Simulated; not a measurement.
Isolated molecules relaxed with PBE0-D4/def2-TZVP; ΔE leaves out vibrations. CCSD(T)/CBS is the MP2 limit (def2-TZVPP, def2-QZVPP) plus CCSD(T) − MP2 in def2-TZVPP, frozen cores. This one scheme is used for every species. DFT in def2-TZVPP. Each species was taken in one conformer, which may not be the lowest.

Consider the formal exchange of groups at the Al–N bond: `[AlH2]/[N]=C\S` + `BCBN` → `B[CH]([AlH2])BN` + `N=CS`.

```tsv
level	ΔE (kJ/mol)
r2SCAN-D4	31.8
PBE0-D4	26.0
ωB97M-V	32.3
PBE0	28.5
HF/def2-TZVPP	71.7
CCSD/def2-TZVPP	40.5
SCS-MP2/def2-QZVPP	43.5
HF/CBS(def2)	72.0
```

**Question.** What does CCSD(T)/CBS give? (Best estimate.)

**Answer.** The calculation gave: +35.0 kJ/mol. The listed levels differ from it by -3.2, -9.0, -2.7, -6.5, 36.7, 5.5, 8.5, 37.0 kJ/mol.

Largest T1 diagnostic among the species: 0.015.

The D4 term adds −4.9 kJ/mol with B3LYP and −2.5 kJ/mol with PBE0; it sums over pairs of atoms, weighted by their polarisabilities, and B3LYP, whose exchange is more repulsive, gets the larger term. In def2-TZVPP, CCSD(T) changes the Hartree–Fock value by −36.4 kJ/mol (the triples alone add −5.2 kJ/mol) and MP2 changes it by −35.1 kJ/mol.

B3LYP here is the variant with VWN-RPA as its local correlation; programs differ in this.

CCSD(T)/CBS has its own doubt, a few kJ/mol and more with outer-core shells, so smaller differences from it don't rank the levels.

Wall times of runs on species here (6 to 13 atoms): PBE0-D4/def2-TZVPP single point (4 runs), 1.2 to 5.5 s each on 2 to 4 threads; PBE0-D4/def2-TZVP vibrational analysis (2 runs), 1.8 to 2.4 min each on 2 threads. They ran on various AMD EPYC and Arm Neoverse processors. The hosts were shared, and the program was a development build.
